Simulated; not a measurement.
Isolated molecules relaxed with PBE0-D4/def2-TZVP; ΔE leaves out vibrations. CBS: MP2 limit from def2 TZ/QZ plus the TZ coupled-cluster correction, frozen cores. This one scheme is used for every species. Functionals use def2-TZVPP. B3LYP here is the variant with VWN-RPA as its local correlation; programs differ in this. HSE06 is defined as in plane-wave codes. One conformer a species, not always the lowest.

`C#CO[SiH2]F` + `BCS` → `BCS[SiH2]F` + `C#CO`  (ligand exchange at the Si–O bond)

```
        level  ΔE (eV)
    r2SCAN-D4     0.33
      PBE0-D4     0.26
     B3LYP-D4     0.38
     HSE06-D4     0.26
       B2PLYP     0.42
      r2SCANh     0.35
      LC-ωPBE     0.33
CCSD/def2-SVP     0.33
```

**Question.** What does CCSD(T)/CBS give? (Estimate.)

**Answer.** Computed: +0.38 eV. The listed levels differ from it by -0.05, -0.12, 0.00, -0.12, 0.04, -0.03, -0.05, -0.05 eV.

Largest T1 diagnostic among the species: 0.013.

From PBE to PBE0 (25 % exact exchange), in def2-TZVPP and without D4, ΔE moves by +0.04 eV. Leaving LDA and LC-ωPBE aside and taking each functional with its dispersion term where it has one, the values, not all of them listed here, spread over 0.23 eV, from revPBE-D4 to CAM-B3LYP-D4. In def2-TZVPP, CCSD(T) changes the Hartree–Fock value by −0.15 eV (the triples alone add −0.03 eV) and MP2 changes it by −0.16 eV.

CCSD(T)/CBS has its own doubt, a few kJ/mol and more with outer-core shells, so smaller differences from it don't rank the levels.

Wall times of runs on species here (5 to 11 atoms): revPBE-D4/def2-TZVPP single point (4 runs), 0.4 to 10 s each; PBE-D4/def2-TZVPP single point (4 runs), 0.5 to 14 s each; r2SCAN-D4/def2-TZVPP single point (4 runs), 1 to 18 s each; CCSD(T)/def2-TZVPP single point (4 runs), 2.7 s to 3.1 min each. They ran on 2 to 4 threads of various Arm Neoverse and Intel Xeon processors (where recorded). Some hosts were shared with other jobs. The program was a development build.
